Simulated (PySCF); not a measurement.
Ligands exchanged one at a time, C SiH3-C2H5. Isolated molecules, 0 K electronic values unless said otherwise. One relaxed conformer stands for each flexible species; it need not be the lowest. Strings in code marks are SMILES.

The HOMO from two functionals at the same geometries (PBE0-D3(BJ)/def2-SVP), both in PySCF: PBE-D3(BJ)/def2-TZVP and TPSSh-D3(BJ)/def2-TZVP. 

```
species                                                                                              PBE-D3(BJ)/def2-TZVP (eV)  TPSSh-D3(BJ)/def2-TZVP (eV)
---------------------------------------------------------------------------------------------------  -------------------------  ---------------------------
0 of 4 SiH3 replaced by C2H5 (`[SiH3]C([SiH3])([SiH3])[SiH3]`)                                                           -7.62                        -8.22
1 of 4 SiH3 replaced by C2H5 (`CCC([SiH3])([SiH3])[SiH3]` (C–C–C–Si torsion 62°))                                        -7.11                        -7.67
2 of 4 SiH3 replaced by C2H5 (`CCC([SiH3])([SiH3])CC` (C–C–C–Si torsion 56°, Si–C–C–C torsion 58°))                      -6.57                        -7.11
3 of 4 SiH3 replaced by C2H5 (`CCC(CC)(CC)[SiH3]`)                                                                       -6.56                        -7.12
4 of 4 SiH3 replaced by C2H5                                                                                             -6.96                        -7.56
```

Over these rows, drawn at random from the members with no instability flagged (it was tested for open shells, ions and some series alone), PBE minus TPSSh-D3(BJ): mean +0.57 eV, from +0.54 eV to +0.61 eV.
